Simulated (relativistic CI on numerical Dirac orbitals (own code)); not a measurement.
# Electric-dipole lines of Md²⁹⁺

Method of calculation: Dirac-Coulomb-Breit CI, separate exchange-only KLI orbitals for each configuration, a model potential for QED, unscaled Slater integrals (own radial code, finite nucleus).

CI space (outside the closed core [Kr] 4d10 4f14): 5s2 5p6 5d4, 5s2 5p6 5d3 5f, 5s2 5p5 5d5, 5s2 5p6 5d3 6s, 5s2 5p6 5d3 5g, 5s 5p6 5d5, 5s2 5p5 5d4 5f, 5s2 5p6 5d3 6p, 5s2 5p6 5d2 5f 6s, 5s2 5p5 5d4 5g, 5s 5p6 5d4 5f, 5s2 5p6 5d2 6s 6p, 5s2 5p6 5d3 6d, 5s2 5p5 5d4 6s, 5s2 5p6 5d3 6f, 5s2 5p6 5d3 7s, 5s2 5p6 5d3 7p, 5s2 5p6 5d2 6s2, 5s2 5p6 5d 5f 6s2, 5s2 5p6 5d 5g 6s2, 5s2 5p5 5d2 5f 6s2, 5p6 5d6, 5p5 5d7, 5p5 5d6 5f. Double excitations out of closed p, d and f shells are left out; levels of such configurations are missing from the list, as are those of other unlisted configurations, and high levels can miss mixing partners. These lack a partner that the ground configuration has and come out too high: 5s2 5p5 5d4 5g, 5s2 5p5 5d4 6s.

```csv
λ vac (nm),Lower,Upper,A (s⁻¹),E lower (cm⁻¹),E upper (cm⁻¹)
6.0092,5s2 5p6 5d4 3G_4 [14],5s2 5p6 5d3 5f 1H°_5 [369],1.38e+12,340726,2004854
6.0305,5s2 5p6 5d4 3H_4 [8],5s2 5p6 5d3 5f 3G°_5 [341],1.14e+12,307202,1965441
6.0430,5s2 5p6 5d4 3F_4 [3],5s2 5p6 5d3 5f 3G°_5 [262],4.19e+12,168001,1822815
6.0528,5s2 5p6 5d4 1I_6 [11],5s2 5p6 5d3 5f 1K°_7 [351],4.14e+12,327776,1979906
6.0534,5s2 5p6 5d4 5D_2 [4],5s2 5p6 5d3 5f 5F°_3 [263],1.79e+12,173527,1825500
6.0591,5s2 5p6 5d4 3H_5 [10],5s2 5p6 5d3 5f 3I°_6 [343],3.75e+12,319973,1970378
6.0619,5s2 5p6 5d4 3F_3 [5],5s2 5p6 5d3 5f 3G°_4 [266],2.10e+12,180487,1830128
6.0662,5s2 5p6 5d4 3F_3 [5],5s2 5p6 5d3 5f 3G°_4 [265],1.13e+12,180487,1828966
6.0714,5s2 5p6 5d4 3P_0 [1],5s2 5p6 5d3 5f 3D°_1 [146],4.26e+12,0,1647058
6.0717,5s2 5p6 5d4 5D_1 [2],5s2 5p6 5d3 5f 3S°_1 [227],2.78e+12,139225,1786198
6.0770,5s2 5p6 5d4 5D_2 [4],5s2 5p6 5d3 5f 1D°_2 [255],1.58e+12,173527,1819085
6.0790,5s2 5p6 5d4 3H_4 [8],5s2 5p6 5d3 5f 5D°_4 [335],1.55e+12,307202,1952215
6.0790,5s2 5p6 5d4 3F_3 [5],5s2 5p6 5d3 5f 5F°_3 [263],1.80e+12,180487,1825500
6.0792,5s2 5p6 5d4 5D_1 [2],5s2 5p6 5d3 5f 3D°_2 [225],1.68e+12,139225,1784187
6.0879,5s2 5p6 5d4 1I_6 [11],5s2 5p6 5d3 5f 3I°_6 [343],1.08e+12,327776,1970378
6.0932,5s2 5p6 5d4 3F_3 [13],5s2 5p6 5d3 5f 3F°_4 [350],2.11e+12,338228,1979407
6.0953,5s2 5p6 5d4 3G_4 [14],5s2 5p6 5d3 5f 3G°_5 [352],2.06e+12,340726,1981334
6.1042,5s2 5p6 5d4 3F_2 [15],5s2 5p6 5d3 5f 3G°_3 [354],2.41e+12,344258,1982466
6.1397,5s2 5p6 5d4 5D_2 [7],5s2 5p6 5d3 5f 5P°_1 [322],2.83e+12,301121,1929874
6.1406,5s2 5p6 5d4 5D_2 [4],5s2 5p6 5d3 5f 3D°_3 [242],1.05e+12,173527,1802024
6.1434,5s2 5p6 5d4 3F_4 [3],5s2 5p6 5d3 5f 3F°_4 [238],3.17e+12,168001,1795756
6.1567,5s2 5p6 5d4 1D_2 [18],5s2 5p6 5d3 5f 1F°_3 [384],2.54e+12,413204,2037446
6.1678,5s2 5p6 5d4 3F_4 [17],5s2 5p6 5d3 5f 1H°_5 [369],2.13e+12,383523,2004854
6.2249,5s2 5p6 5d4 3H_6 [24],5s2 5p6 5d3 5f 1K°_7 [398],3.62e+12,488968,2095413
6.2497,5s2 5p6 5d4 5D_4 [20],5s2 5p6 5d3 5f 3G°_5 [393],1.47e+12,470253,2070325
6.2515,5s2 5p6 5d4 3G_5 [23],5s2 5p6 5d3 5f 3H°_6 [396],2.47e+12,487162,2086788
6.2557,5s2 5p6 5d4 5D_4 [20],5s2 5p6 5d3 5f 3G°_4 [392],1.85e+12,470253,2068802
6.2930,5s2 5p6 5d4 3D_3 [26],5s2 5p6 5d3 5f 1G°_4 [400],2.22e+12,511191,2100256
6.3165,5s2 5p6 5d4 3G_5 [23],5s2 5p6 5d3 5f 3G°_5 [393],1.66e+12,487162,2070325
6.4644,5s2 5p6 5d4 1I_6 [11],5s2 5p6 5d3 5f 3H°_6 [296],1.45e+12,327776,1874709
```

Terms are leading LS components. Brackets give the number of a level in order of energy, since labels repeat. The list gives strong lines, with weight on those to low levels, without lines whose two gauges differ by over a factor of 2.5, among the lowest 400 of 9729 levels, so that lines to higher ones, which can be the strongest, are missing. Levels whose partners in the same complex of configurations lie outside the list can be far off, and so can their lines. Rates are taken at the computed energies, electric ones in the length gauge.

At this charge energies of transitions that change n are usually good to better than 1 %, and those within a shell (Δn = 0) to a few per cent. Terms inside the open d or f shell come out 10 to 20 % too wide with unscaled integrals.

LS names give the leading component of a level, which can be under half, so a name can repeat, a term be missing and a line seem to break the LS rules.

The calculation behind this took 18 s (wall time) on one thread of Arm Neoverse V1. The host was shared with other jobs.
